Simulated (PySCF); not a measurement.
Bonds: C1-C2, C2-C3, C3-C4, C4-C5, C5-N6, C4-O7, O7-Si8, Si8-O9, O9-C10. C1 carries H11; C3 carries H12; C5 carries H13; N6 carries H14; Si8 carries H15, H16; C10 carries H17, H18, H19.

[PySCF: shieldings: GIAO PBE0/pcSseg-1; geometry from GFN2-xTB; one conformer; relativity neglected; no solvent; one averaged value for each set of equivalent atoms]

δ = σ(ref) − σ, references computed at the same level: $^{13}$C (σref 186.93) and $^{1}$H (σref 31.72) and $^{29}$Si (σref 349.16) vs TMS; $^{15}$N (σref 267.73) against NH3; $^{17}$O (σref 336.08) vs H2O.

```tsv
atoms	nucleus	count	Hirshfeld charge	δ (ppm)
O7	$^{17}$O	1	-0.17	119.7
N6	$^{15}$N	1	-0.22	?
C5	$^{13}$C	1	0.03	167.1
H14	$^{1}$H	1	0.10	?
C3	$^{13}$C	1	-0.07	97.2
C4	$^{13}$C	1	0.09	160.9
Si8	$^{29}$Si	1	0.44	-33.1
C10	$^{13}$C	1	-0.03	?
H12	$^{1}$H	1	0.06	5.03
H17/H18/H19	$^{1}$H	3	0.05	3.91
O9	$^{17}$O	1	-0.23	14.8
H13	$^{1}$H	1	0.05	?
H11	$^{1}$H	1	0.10	3.01
C2	$^{13}$C	1	-0.04	?
C1	$^{13}$C	1	-0.09	98.2
H15/H16	$^{1}$H	2	-0.09	5.53
```

Estimate the values marked ?.

## Answers


- C2: 83.9 ppm, carbon bonded to 2 C
- C10: 50.0 ppm, carbon bonded to O, 3 H
- H14: 11.93 ppm, hydrogen on a nitrogen bonded to C
- H13: 7.72 ppm, hydrogen on a carbon bonded to C, N
- N6: 367.2 ppm, nitrogen bonded to C, H

Exchangeable OH/NH protons stand at their gas-phase positions; hydrogen bonding in a real sample shifts them, mostly to higher δ. Shifts are as computed. Against solution values, carbons near 30 ppm lie about +3 ppm off and those near 130 ppm about +5 ppm. Of 1309 compounds with measured shifts, 239 miss one by over three times the rms of a fit or turn the order of signals round; such compounds aren't used in these exercises. Experimental scales use liquid or dissolved standards, which lie at an offset from isolated NH3 (liquid NH3: subtract about 20 ppm) and H2O (liquid H2O: subtract about 36 ppm). Unscaled 15N shifts of sp2 nitrogen come out 20 to 40 ppm too high even then.

Time and hardware: the PBE0/pcSseg-1 NMR shielding run behind this (19 atoms in its input) took 64 s of wall time on one thread of Arm Neoverse V1, with a peak memory of 1.1 GiB. The host was shared with other jobs.
